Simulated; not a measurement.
Species: Am V. Configuration: [Rn] 5f5. All-electron calculation, Dirac Kohn-Sham, PBE, spin-unpolarised, spherical densities, finite nucleus; open shells fill j = l - 1/2 first; Fermi nuclear charge, rms radius 5.9048 fm. Program: a radial shooting solver on a logarithmic mesh with Libxc functionals.

Spin-orbit splittings of the eigenvalues, e(l+1/2) - e(l-1/2), with zeta = 2 splitting/(2l+1) and mean radii in bohr:

\begin{tabular}{lrrrrr}
shell & occ. & splitting (eV) & zeta (eV) & <r> j=l-1/2 & <r> j=l+1/2 \\ \hline
2p & 6 & 4494 & 2996 & 0.04333 & 0.05398 \\
3p & 6 & 1044 & 696.1 & 0.1314 & 0.1505 \\
3d & 10 & 208.0 & 83.21 & 0.1295 & 0.1351 \\
4p & 6 & 276.7 & 184.4 & 0.3015 & 0.3387 \\
4d & 10 & 50.36 & 20.14 & 0.3341 & 0.3451 \\
4f & 14 & 13.49 & 3.853 & 0.3313 & 0.3366 \\
5p & 6 & 68.17 & 45.44 & 0.6489 & 0.7278 \\
5d & 10 & 10.23 & 4.091 & 0.8054 & 0.8326 \\
5f & 5 & 1.373 & 0.3922 & 1.178 & 1.204 \\
6p & 6 & 12.19 & 8.125 & 1.488 & 1.692 \\
\end{tabular}

Timing: the run behind this took 0.18 s of wall time on one thread (processor not recorded).
